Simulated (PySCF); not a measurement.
Some computed properties have been withheld. Give your best values.

Compound: Cu(CNMe)(SH), C2H4CuNS (singlet state).
SMILES: `C[N+]#[C-]->[Cu][SH]`

```csv
property,level,value
"rotational constants A, B, C",PBE0-D3(BJ)/def2-SVP,?
dipole moment,wB97X-D/def2-SVPD,?
HOMO energy,wB97X-D/def2-SVPD,?
LUMO energy,wB97X-D/def2-SVPD,0.41 eV
lowest singlet excitation,TDDFT wB97X-D/def2-SVPD,"3.95 eV (314 nm, f = 0.000)"
strongest line among the 15 lowest singlet transitions,TDDFT wB97X-D/def2-SVPD,"S2 at 4.39 eV (282 nm, f = 0.113)"
lowest triplet excitation (Tamm–Dancoff),TDA wB97X-D/def2-SVPD,?
static isotropic polarisability,wB97X-D/def2-SVPD,?
electronic spatial extent ⟨r²⟩ about the centre of nuclear charge,wB97X-D/def2-SVPD,1285 bohr²
13C chemical shifts (computed TMS as zero) by class,GIAO B3LYP/pcSseg-1 (pcSseg-2 on Cu),?
1H chemical shifts (computed TMS as zero) by class,GIAO B3LYP/pcSseg-1 (pcSseg-2 on Cu),?
```

The electronic properties come from PySCF, for the isolated species, density fitting.

Task: The lowest triplet excitation (Tamm–Dancoff)?

Result: 3.91 eV.

Task: The static isotropic polarisability?

Result: 82.8 au.

Task: What are the 1H chemical shifts (computed TMS as zero) by class?

Result: 3.30 (3 H), -1.25 (1 H) ppm.

Task: The 13C chemical shifts (computed TMS as zero) by class?

Result: 143.2 (1 C), 26.0 (1 C) ppm.

Task: The rotational constants A, B, C?

Result: 100.751, 0.846, 0.843 GHz.

Task: What is the dipole moment?

Result: 10.27 D.

Task: What is the HOMO energy?

Result: -7.45 eV.

The rotational constants are those of a nearly prolate symmetric top. The dipole matches unit charges of opposite sign 2.14 Å apart (1 e·Å = 4.8032 D). The polarisability is 12.27 Å³ as a volume (1 au = 0.148185 Å³), or 1.22 au for each of the 68 electrons. The vertical singlet–triplet gap S1 − T1 is 0.04 eV (TDDFT singlet less Tamm–Dancoff triplet; S1: HOMO→LUMO, weight 0.91; T1: HOMO→LUMO, weight 0.89).

For the geometry optimisation (PBE0-D3(BJ)/def2-SVP), the run took 40 s of wall time on an Arm Neoverse V1 with one thread, no GPU (shared host), and the process peaked at 0.44 GiB of memory.
